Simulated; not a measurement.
A set of 12 reactions (redistribution), with CCSD(T)/CBS values in kJ/mol:

```
                                                                                                 reaction      ΔE
                              `[OH][GeH2][SiH](O)O` + `[SiH3][AsH2]` → `O[SiH](O)[GeH3]` + `O[AsH][SiH3]`    70.2
                                        `NB(F)[O][GeH3]` + `CSC[SiH2]O` → `CSCB(N)F` + `O[SiH2][O][GeH3]`    -6.7
                                            `FB[SiH3]` + `NC[SiH2][GeH3]` → `NC[SiH2]BF` + `[SiH3][GeH3]`     2.1
`[CH3][Sb]([CH3])[OH]` + `[NH2][Mo](=[O])(=[O])[F]` → `[CH3][Sb]([NH2])[OH]` + `[CH3][Mo](=[O])(=[O])[F]`    55.7
                          `C[O][Al]([OH])[SH]` + `COB(O)O[SiH3]` → `[OH][Al]([SH])[O][SiH3]` + `COB(O)OC`   -41.7
                                      `N[SiH](O)[SiH2]F` + `CO[SiH2]F` → `F[SiH2]O[SiH2]F` + `C[SiH](N)O`  -252.4
                   `C[CH2][SbH2]` + `C=C([SiH3])[SiH2][SiH3]` → `C[CH2][SbH][SiH3]` + `C=C([SiH3])[SiH3]`   -32.6
                        `F[Si](F)(Cl)Cl` + `C[O][Al]([CH3])[F]` → `CO[Si](F)(Cl)Cl` + `[CH3][Al]([F])[F]`   -23.7
                               `FB(S)S` + `C[O][In]([OH])[O]C(C)C` → `CC(C)OB(F)S` + `C[O][In]([OH])[SH]`  -133.3
                                            `[MgH][O][SiH3]` + `C[SiH2]F` → `F[SiH2][SiH3]` + `C[O][MgH]`   240.4
                                      `F[CH2][InH][I]` + `B[SiH](C)C` → `[BH2][InH][CH2]F` + `C[SiH](C)I`    46.1
                                            `OC[SiH2]CCl` + `N[SiH](O)Cl` → `OC[SiH2]Cl` + `N[SiH](O)CCl`     4.2
```

Program: an electronic-structure code. Geometries: PBE0-D4/def2-TZVP. ΔE: electronic, gas phase. CCSD(T)/CBS adds triple-zeta CCSD(T) − MP2 to the extrapolated MP2 energy (def2 sets, frozen cores). This one scheme is used for every species. DFT in def2-TZVPP. B3LYP here is the variant with VWN-RPA as its local correlation; programs differ in this. def2 core potentials past Kr. For As, Ge, I, In, Mg, Mo, Sb outer-core shells are correlated without core-valence functions, which leaves a few kJ/mol of doubt a bond. Scalar relativity is left out up to krypton. Each species was taken in one conformer, which may not be the lowest.

(1) Give the mean, mean absolute and largest difference (level minus CCSD(T)/CBS, kJ/mol) for: r2SCAN-D4, B3LYP-D4, ωB97M-V, PBE, r2SCAN, PBE0, B3LYP, MP2/def2-TZVPP, CCSD/def2-TZVPP, CCSD(T)/def2-TZVPP, HF/def2-QZVPP, SCS-MP2/def2-QZVPP, MP2/CBS(def2), CCSD/CBS(def2). (An estimate is asked.)

The largest T1 diagnostic in the set is 0.025, for `[CH3][Mo](=[O])(=[O])[F]` (customary mark 0.02).

CCSD(T)/CBS is a level of theory with its own doubt, and the functionals carry their triple-zeta basis error, so these figures describe this set and don't rank the functionals.

Results:

(1) The program gave:
| level | mean | mean absolute | largest |
| --- | --- | --- | --- |
| r2SCAN-D4 | 1.7 | 4.1 | -8.6 |
| B3LYP-D4 | 0.8 | 4.7 | 13.3 |
| ωB97M-V | -0.4 | 2.3 | -8.3 |
| PBE | 2.2 | 9.8 | 36.2 |
| r2SCAN | 1.5 | 4.2 | -8.6 |
| PBE0 | 0.8 | 7.0 | -22.0 |
| B3LYP | -0.3 | 5.8 | -13.3 |
| MP2/def2-TZVPP | 0.1 | 4.1 | 12.5 |
| CCSD/def2-TZVPP | -0.4 | 2.0 | -9.0 |
| CCSD(T)/def2-TZVPP | 0.6 | 1.8 | 5.0 |
| HF/def2-QZVPP | -3.9 | 8.8 | -37.8 |
| SCS-MP2/def2-QZVPP | -0.8 | 3.1 | 10.2 |
| MP2/CBS(def2) | -0.4 | 4.7 | 14.5 |
| CCSD/CBS(def2) | -1.0 | 1.7 | -6.4 |

Wall times of runs on species here (5 to 19 atoms): PBE0-D4/def2-TZVPP single point (48 runs), 0.8 to 23 s each on 2 to 4 threads, plus one NVIDIA H100 GPU for 5 of the runs; r2SCAN-D4/def2-TZVPP single point (48 runs), 1.4 to 20 s each on 2 to 4 threads, plus one NVIDIA H100 GPU for 5 of the runs; wB97M-V/def2-TZVPP single point (48 runs), 3.4 to 19 s each on 2 to 4 threads, plus one NVIDIA H100 GPU for 5 of the runs; MP2/def2-QZVPP single point (46 runs), 3.4 to 35 s each on 2 to 4 threads, plus one NVIDIA H100 GPU for 7 of the runs; CCSD(T)/def2-QZVPP single point (2 runs), 8 s to 2.1 min each on one NVIDIA H100 GPU, with 2 threads; PBE0-D4/def2-TZVP vibrational analysis (32 runs), 19 s to 3.4 min each on 2 to 4 threads, plus one NVIDIA H100 GPU for one of the runs. They ran on various AMD EPYC, Arm Neoverse and Intel Xeon processors (where recorded). Some hosts and some GPUs were shared with other jobs. The program was a development build.
